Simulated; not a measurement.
CH5FOSi2, SMILES `F[Si@@H]1O[C@H]1[SiH3]`. The species carries charge 0 and has multiplicity 1.

Z-matrix (Å, degrees):
```
Si
O 1 1.633
C 1 1.795 2 52.8
F 1 1.583 2 117.9 3 -110.0
H 1 1.469 2 119.4 3 116.1
Si 3 1.867 1 125.3 2 97.7
H 3 1.091 1 116.4 2 -98.6
H 6 1.486 3 111.2 1 -130.4
H 6 1.487 3 108.4 1 109.3
H 6 1.486 3 109.2 1 -10.0
```

Q: List the harmonic frequencies (cm⁻¹, unscaled) at PBE0-D4/def2-TZVP. (Estimate.)

A: the program gave: 128, 134, 155, 250, 324, 545, 566, 654, 725, 742, 839, 845, 898, 926, 933, 952, 991, 1099, 1221, 2223, 2230, 2232, 2307, 3107.

Q: Is this a minimum?

A: Yes, all 24 modes are real.

Q: Give the ideal-gas thermochemistry at 298.15 K and 1 bar (rigid rotor, harmonic oscillator; point group C1, symmetry number 1).

A: Zero-point energy 149.7 kJ/mol; H(298) − E = 170.1 kJ/mol; entropy 341.2 J/(mol·K), of which translation 167.3, rotation 113.2, vibration 60.7; G(298) − E = 68.3 kJ/mol.

Wall-clock times of runs on this molecule (10 atoms): PBE0-D4/def2-TZVP relaxation, 25 s; PBE0-D4/def2-TZVP vibrational analysis, 95 s. They ran on 4 threads (processor not recorded). The program was a development build.
